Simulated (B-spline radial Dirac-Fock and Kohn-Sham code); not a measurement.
## Diagram lines of Pu

System: the Pu atom, 1s2 2s2 2p6 3s2 3p6 3d10 4s2 4p6 4d10 4f14 5s2 5p6 5d10 5f4 6s2 6p6 6d2 7s2 (an excited configuration).

Model: multi-electron Dirac-Fock with separately optimised hole states, Breit and Lamb-shift corrections added in first order. Program: an atomic code on a B-spline grid. A line energy is the difference of two single-hole energies; the list is a selection of electric-dipole transitions between resolved j subshells. Correlation and solid-state effects are left out.

```csv
line,energy (keV),wavelength (Å)
K-N3,120.649,0.10276
K-N2,120.388,0.10299
K-M3,117.206,0.10578
K-M2,116.222,0.10668
K-L3,103.724,0.11953
K-L2,99.514,0.12459
L1-O3,22.890,0.54166
L2-O4,22.150,0.55975
L1-N3,21.982,0.56402
L1-N2,21.720,0.57082
L2-N4,21.413,0.57902
L2-N1,20.699,0.59898
L1-M3,18.539,0.66878
L2-M4,18.292,0.67781
L3-O5,17.949,0.69075
L3-O1,17.699,0.70053
L1-M2,17.555,0.70626
L3-N5,17.250,0.71874
L3-N4,17.202,0.72074
L3-N1,16.489,0.75193
```

Values without a named source are computed, but for edge energies of neutral atoms, which are taken from tables.
